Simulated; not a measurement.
Results of a calculation; reference values are marked as such.
Problem. These are the eigenvalues of the occupied orbitals of an atom or ion with whole-number occupations (hartree). Level of theory: scalar-relativistic Kohn-Sham, PBE, spin-polarised, spherical densities, point nucleus (a radial shooting solver on a logarithmic mesh with Libxc functionals).

orbital  eigenvalue
1s        -6468.429
2s        -1318.720
2p        -1017.100
3s        -372.5407
3p        -291.7260
3d        -240.0800
4s        -125.8821
4p        -99.60308
4d        -79.86443
4f        -61.14351
5s        -52.77294
5p        -43.61364
5d        -35.97503

Which element is it, and in what charge state? The configuration may be excited. Open shells, if any, are filled with parallel spins first.

Solution. Z = 108, hassium, charge +30: Hs30+ in [Xe] 4f14 5d10. The list shows which subshells hold electrons but not how many an open one holds; the 1s level, -6468.4 hartree, gives Z - s = 113.7 by -(Z - s)^2/2, which with screening and relativity narrows Z to a few neighbours, and the depths of the outer levels then fix element, charge and occupations together.

Run time: the run behind this needed 0.41 s on one thread (processor not recorded).
